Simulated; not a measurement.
Values are calculated unless marked as measured or tabulated.
The tungsten ion W3+, configuration [Xe] 4f14 5d3.

Level of theory: Dirac Kohn-Sham, BP86, spin-unpolarised, spherical densities, finite nucleus; open shells are shared between the two j in proportion to 2j + 1; Fermi nuclear charge, rms radius 5.3658 fm (a radial shooting solver on a logarithmic mesh with Libxc functionals).

Energy parts (eV):
total: -439830.67
kinetic: 495306.15
electron-nucleus: -1096326.15
Hartree: 170067.13
exchange-correlation: -8877.80

Orbitals (lengths in bohr, moments of r in powers of bohr; r(90%) holds 90 % of the orbital's charge):
| orbital | occ. | eigenvalue (eV) | <r^4> | r(90%) | <1/r> | <r> |
|---|---|---|---|---|---|---|
| 1s1/2 | 2 | -69409.94 | 5.821e-07 | 0.0334 | 87.04 | 0.01835 |
| 2s1/2 | 2 | -11996.37 | 0.00008709 | 0.120 | 21.18 | 0.07695 |
| 2p1/2 | 2 | -11476.12 | 0.00005243 | 0.106 | 21.16 | 0.06365 |
| 2p3/2 | 4 | -10122.93 | 0.00007639 | 0.116 | 17.77 | 0.07160 |
| 3s1/2 | 2 | -2785.166 | 0.003218 | 0.295 | 7.776 | 0.2006 |
| 3p1/2 | 2 | -2552.741 | 0.002839 | 0.287 | 7.693 | 0.1905 |
| 3p3/2 | 4 | -2260.159 | 0.003752 | 0.307 | 6.818 | 0.2053 |
| 3d3/2 | 4 | -1867.638 | 0.002549 | 0.280 | 6.711 | 0.1797 |
| 3d5/2 | 6 | -1804.015 | 0.002775 | 0.286 | 6.504 | 0.1842 |
| 4s1/2 | 2 | -597.6117 | 0.07573 | 0.646 | 3.268 | 0.4495 |
| 4p1/2 | 2 | -501.1024 | 0.08277 | 0.662 | 3.158 | 0.4546 |
| 4p3/2 | 4 | -433.2946 | 0.1095 | 0.709 | 2.853 | 0.4878 |
| 4d3/2 | 4 | -274.5351 | 0.1411 | 0.757 | 2.638 | 0.5047 |
| 4d5/2 | 6 | -262.0422 | 0.1542 | 0.774 | 2.565 | 0.5162 |
| 5s1/2 | 2 | -107.8350 | 2.377 | 1.53 | 1.268 | 1.065 |
| 5p1/2 | 2 | -79.1033 | 3.616 | 1.70 | 1.140 | 1.168 |
| 5p3/2 | 4 | -69.1050 | 4.995 | 1.84 | 1.035 | 1.266 |
| 4f5/2 | 6 | -63.5034 | 0.4818 | 0.997 | 2.102 | 0.6016 |
| 4f7/2 | 8 | -61.2618 | 0.5177 | 1.01 | 2.072 | 0.6111 |
| 5d3/2 | 1.2 | -31.7822 | 19.87 | 2.62 | 0.7448 | 1.727 |
| 5d5/2 | 1.8 | -30.8214 | 21.93 | 2.68 | 0.7239 | 1.771 |

The highest occupied level is 5d5/2 at -30.821 eV. Summed over all electrons, <r^2> = 35.88 bohr^2, which gives a Langevin (diamagnetic) susceptibility term of -28.4 x 10^-6 cm^3/mol.

Timing: the run behind this took 0.16 s (wall time) on one thread (processor not recorded).
